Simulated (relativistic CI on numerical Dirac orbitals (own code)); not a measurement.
## Fr+: sensitivity of the levels to the model

Base calculation: Dirac-Coulomb-Breit CI, separate exchange-only KLI orbitals for each configuration, model QED (radiative potential, 1s self-energy scaled to tabulated hydrogen-like ionisation energies), valence Slater integrals scaled by 0.85, P86 correlation energy added to each configuration.

Configuration list (outside the closed core [Xe] 4f14 5d10): 6s²6p⁶, 6s²6p⁵6d, 6s²6p⁵7s, 6s²6p⁵7p, 6s²6p⁵8s, 6s²6p⁵7d, 6s²6p⁵5f, 6s²6p⁵8p, 6s²6p⁵9s, 6s²6p⁵6f, 6s²6p⁵8d, 6s²6p⁵9p, 6s²6p⁵5g, 6s²6p⁵7f, 6s6p⁶6d. Double excitations out of closed p, d and f shells are left out; levels of such configurations are missing from the list, as are those of other unlisted configurations, and high levels can miss mixing partners.

Variants: (1) self-excluded LDA correlation estimate; (2) no correlation estimate; (3) Breit term removed; (4) one mean potential for all configurations. Shifts of the energy above 6s²6p⁶ ¹S0, in cm⁻¹, for the lowest level and the first level of each name with at least 55 % of one term (blank where a level changes its place among those of its configuration and J or its character, or is not in the variant):

| Level | Base | Δ(1) | Δ(2) | Δ(3) | Δ(4) |
| --- | --- | --- | --- | --- | --- |
| 6s²6p⁶ ¹S0 | 0.0 | 0.0 | 0.0 | 0.0 | 0.0 |
| 6s²6p⁵7s ³P°2 | 89713.5 | +727.4 | -4961.4 | +24.9 | +990.8 |
| 6s²6p⁵7s ¹P°1 | 91800.6 | +703.3 | -4920.2 | +32.8 | +1051.7 |
| 6s²6p⁵6d ³P°0 | 96755.8 | +259.3 | -3946.5 | +57.6 | +624.6 |
| 6s²6p⁵6d ³P°1 | 99443.0 | +308.2 | -4034.0 | +70.3 | +713.4 |
| 6s²6p⁵6d ³F°4 | 101144.9 | +248.0 | -3927.4 | +106.6 | +677.9 |
| 6s²6p⁵6d ³P°2 | 102469.6 | +281.0 | -3989.1 | +100.9 | +719.8 |
| 6s²6p⁵6d ³F°3 | 102917.7 | +245.8 | -3924.4 | +73.7 | +650.4 |
| 6s²6p⁵6d ³D°3 | 106474.3 | +249.0 | -3928.9 | +117.5 | +724.4 |
| 6s²6p⁵7p ³S1 | 109651.3 | +1902.9 | -6014.2 | -21.8 | +1860.2 |
| 6s²6p⁵7p ³D3 | 113681.2 | +1902.2 | -6011.7 | +23.6 | +2006.5 |
| 6s²6p⁵7p ¹P1 | 114223.4 | +1902.7 | -6013.1 | +20.9 | +2044.6 |
| 6s²6p⁵7p ³P2 | 115279.3 | +1902.5 | -6012.5 | +28.2 | +2129.0 |
| 6s²6p⁵7p ¹S0 | 117526.3 | +1909.7 | -6041.4 | +53.6 | +2685.7 |

For a near-neutral ion this model can misplace configurations by up to about 10,000 cm⁻¹ (more where the count of f electrons changes) and terms by 10 to 25 % of their spread. Rates follow the energies as ν³ (E1, M1) or ν⁵ (E2), so they and the lifetimes can be off by large factors. The fine structure of a lone outer electron comes out too small, for d and f at times inverted, and misplaced configurations move strength between like terms.

Ionisation energy from the two ground configurations alone: base 20.99 eV; self-excluded LDA correlation estimate 21.14 eV; no correlation estimate 19.79 eV. The NIST ASD value (semi-empirical) is 22.4 eV. The gap of more than 2 % comes from missing correlation, or from a tabulated value that is itself an estimate.

LS names give the leading component of a level, which can be under half, so a name can repeat, a term be missing and a line seem to break the LS rules.

Time and hardware: 5 timed runs behind this took 0.69 to 2.2 s of wall time each (median 2.2 s), on one thread of Arm Neoverse V2. The hosts were shared, so the times are rough.
